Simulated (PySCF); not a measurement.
# Gas-phase XPS of cyclo-(F2GeCH2)2, computed

Cyclo-(F2GeCH2)2, C2H4F4Ge2.
Structure used (PBE0-D3(BJ)/def2-SVP), in Å, numbered top down from 1:
```
atom  x, y, z in Å
Ge1   -1.3331    0.1382   -0.0644
F2    -2.2178    1.3370   -0.9402
F3    -2.5322   -0.8362    0.7094
C4     0.0433    0.8439    1.1412
Ge5    1.3520   -0.1550    0.0748
F6     2.2393   -1.3546    0.9465
F7     2.5511    0.8229   -0.6947
C8    -0.0242   -0.8583   -1.1331
H9    -0.0483    0.5195    2.1879
H10    0.1656    1.9364    1.1042
H11   -0.1456   -1.9510   -1.1031
H12    0.0654   -0.5255   -2.1774
```

Level of theory: delta-SCF UKS SCAN, pcX-2 on the ionised atom, pcseg-1 elsewhere, spin-free X2C (PySCF 2.14.0). Binding energies are ΔSCF values: E(core-ionised, relaxed orbitals) − E(ground state) at a fixed geometry, referred to the vacuum level.

Task: Give the core binding energies atom by atom.

Result: 
```csv
atom(s),environment,level,binding energy (eV),count
C4/C8,carbon bonded to 2 Ge and 2 H,C 1s,291.14,2
F2/F3/F6/F7,fluorine bonded to Ge,F 1s,691.97,4
```

Task: What is the longest wavelength that can ionise F 1s of F2 (atom 2)/F3/F6/F7 vertically?

Result: λ = hc/E = 12398.42 eV Å / 691.97 eV = 17.918 Å.

Task: Which effective nuclear charge Zeff reproduces each element's mean 1s value in the hydrogen-like formula E = 13.606 eV × Zeff²?

Result: C (Z = 6): mean 291.1 eV, Zeff = 4.63, Z − Zeff = 1.37; F (Z = 9): mean 692.0 eV, Zeff = 7.13, Z − Zeff = 1.87. Means run over the listed sites, weighted by atom count.

Atoms equivalent by their bonding share one computed value, that of the first of them. No level of germanium is listed. Geometry: PBE0-D3(BJ)/def2-SVP, one conformer, isolated molecule.

Run time: the PySCF run behind this (12 atoms in its input) took 52 s on one thread of Intel Xeon at 2.5 GHz, with a peak memory of 0.61 GiB. The host was shared, so the time is rough.
